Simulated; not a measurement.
Results of a calculation; reference values are marked as such.
All-electron atom: Fm I in [Rn] 5f(5/2: 6, 7/2: 5) 7s2 7p(1/2: 1, 3/2: 0) (not the ground configuration).

Code: a radial shooting solver on a logarithmic mesh with Libxc functionals. Model: Dirac Kohn-Sham, PBE, spin-unpolarised, spherical densities, finite nucleus; Fermi nuclear charge, rms radius 5.89 fm (estimated from 0.836 A^(1/3) + 0.57 fm).

Energy parts (eV):
part                       energy
total                  -949160.95
kinetic                1221568.65
electron-nucleus      -2504717.02
Hartree                 349239.59
exchange-correlation    -15252.17

Orbitals (lengths in bohr, moments of r in powers of bohr; r(max) is where P^2 peaks):
[
 {"orbital": "1s1/2", "occ.": "2", "eigenvalue (eV)": "-142143.8", "r(max)": "0.006922", "<r>": "0.01201", "<1/r>": "143.4", "small-component weight": "1.55e-01"},
 {"orbital": "2s1/2", "occ.": "2", "eigenvalue (eV)": "-27432.87", "r(max)": "0.04254", "<r>": "0.04948", "<1/r>": "37.02", "small-component weight": "3.72e-02"},
 {"orbital": "2p1/2", "occ.": "2", "eigenvalue (eV)": "-26572.87", "r(max)": "0.02952", "<r>": "0.03950", "<1/r>": "37.10", "small-component weight": "3.75e-02"},
 {"orbital": "2p3/2", "occ.": "4", "eigenvalue (eV)": "-20726.78", "r(max)": "0.03955", "<r>": "0.05089", "<1/r>": "25.12", "small-component weight": "3.05e-02"},
 {"orbital": "3s1/2", "occ.": "2", "eigenvalue (eV)": "-7108.310", "r(max)": "0.1207", "<r>": "0.1294", "<1/r>": "13.32", "small-component weight": "1.29e-02"},
 {"orbital": "3p1/2", "occ.": "2", "eigenvalue (eV)": "-6705.275", "r(max)": "0.1110", "<r>": "0.1208", "<1/r>": "13.26", "small-component weight": "1.29e-02"},
 {"orbital": "3p3/2", "occ.": "4", "eigenvalue (eV)": "-5329.141", "r(max)": "0.1307", "<r>": "0.1412", "<1/r>": "10.07", "small-component weight": "1.08e-02"},
 {"orbital": "3d3/2", "occ.": "4", "eigenvalue (eV)": "-4693.636", "r(max)": "0.09983", "<r>": "0.1211", "<1/r>": "9.977", "small-component weight": "1.07e-02"},
 {"orbital": "3d5/2", "occ.": "6", "eigenvalue (eV)": "-4429.204", "r(max)": "0.1049", "<r>": "0.1270", "<1/r>": "9.396", "small-component weight": "1.03e-02"},
 {"orbital": "4s1/2", "occ.": "2", "eigenvalue (eV)": "-1899.579", "r(max)": "0.2676", "<r>": "0.2792", "<1/r>": "5.717", "small-component weight": "4.85e-03"},
 {"orbital": "4p1/2", "occ.": "2", "eigenvalue (eV)": "-1711.228", "r(max)": "0.2626", "<r>": "0.2760", "<1/r>": "5.613", "small-component weight": "4.75e-03"},
 {"orbital": "4p3/2", "occ.": "4", "eigenvalue (eV)": "-1337.664", "r(max)": "0.2998", "<r>": "0.3147", "<1/r>": "4.524", "small-component weight": "3.95e-03"},
 {"orbital": "4d3/2", "occ.": "4", "eigenvalue (eV)": "-1039.947", "r(max)": "0.2864", "<r>": "0.3084", "<1/r>": "4.352", "small-component weight": "3.74e-03"},
 {"orbital": "4d5/2", "occ.": "6", "eigenvalue (eV)": "-973.6167", "r(max)": "0.2967", "<r>": "0.3195", "<1/r>": "4.147", "small-component weight": "3.55e-03"},
 {"orbital": "4f5/2", "occ.": "6", "eigenvalue (eV)": "-581.3301", "r(max)": "0.2476", "<r>": "0.3022", "<1/r>": "3.909", "small-component weight": "3.21e-03"},
 {"orbital": "4f7/2", "occ.": "8", "eigenvalue (eV)": "-562.9070", "r(max)": "0.2520", "<r>": "0.3075", "<1/r>": "3.832", "small-component weight": "3.13e-03"},
 {"orbital": "5s1/2", "occ.": "2", "eigenvalue (eV)": "-440.9923", "r(max)": "0.5444", "<r>": "0.5675", "<1/r>": "2.595", "small-component weight": "1.68e-03"},
 {"orbital": "5p1/2", "occ.": "2", "eigenvalue (eV)": "-362.9945", "r(max)": "0.5551", "<r>": "0.5842", "<1/r>": "2.485", "small-component weight": "1.58e-03"},
 {"orbital": "5p3/2", "occ.": "4", "eigenvalue (eV)": "-266.2463", "r(max)": "0.6291", "<r>": "0.6654", "<1/r>": "2.068", "small-component weight": "1.28e-03"},
 {"orbital": "5d3/2", "occ.": "4", "eigenvalue (eV)": "-151.8934", "r(max)": "0.6656", "<r>": "0.7270", "<1/r>": "1.850", "small-component weight": "1.06e-03"},
 {"orbital": "5d5/2", "occ.": "6", "eigenvalue (eV)": "-137.5544", "r(max)": "0.6887", "<r>": "0.7547", "<1/r>": "1.767", "small-component weight": "9.94e-04"},
 {"orbital": "5f5/2", "occ.": "6", "eigenvalue (eV)": "-12.6005", "r(max)": "0.8133", "<r>": "1.060", "<1/r>": "1.260", "small-component weight": "5.43e-04"},
 {"orbital": "5f7/2", "occ.": "5", "eigenvalue (eV)": "-10.5387", "r(max)": "0.8303", "<r>": "1.096", "<1/r>": "1.221", "small-component weight": "5.15e-04"},
 {"orbital": "6s1/2", "occ.": "2", "eigenvalue (eV)": "-65.6281", "r(max)": "1.139", "<r>": "1.244", "<1/r>": "1.085", "small-component weight": "4.13e-04"},
 {"orbital": "6p1/2", "occ.": "2", "eigenvalue (eV)": "-42.0951", "r(max)": "1.230", "<r>": "1.380", "<1/r>": "0.9667", "small-component weight": "3.33e-04"},
 {"orbital": "6p3/2", "occ.": "4", "eigenvalue (eV)": "-26.6913", "r(max)": "1.441", "<r>": "1.648", "<1/r>": "0.7842", "small-component weight": "2.32e-04"},
 {"orbital": "7s1/2", "occ.": "2", "eigenvalue (eV)": "-5.8379", "r(max)": "2.991", "<r>": "3.503", "<1/r>": "0.3587", "small-component weight": "4.75e-05"},
 {"orbital": "7p1/2", "occ.": "1", "eigenvalue (eV)": "-2.3709", "r(max)": "3.792", "<r>": "4.614", "<1/r>": "0.2704", "small-component weight": "2.55e-05"},
 {"orbital": "7p3/2", "occ.": "0", "eigenvalue (eV)": "-1.4431", "r(max)": "4.599", "<r>": "5.672", "<1/r>": "0.2190", "small-component weight": "1.69e-05"}
]

The highest occupied level is 7p1/2 at -2.371 eV. The electron density at the nucleus is 1.218e+07 e/bohr^3.

Time and hardware: the run behind this took 0.29 s (wall time) on one thread (processor not recorded).
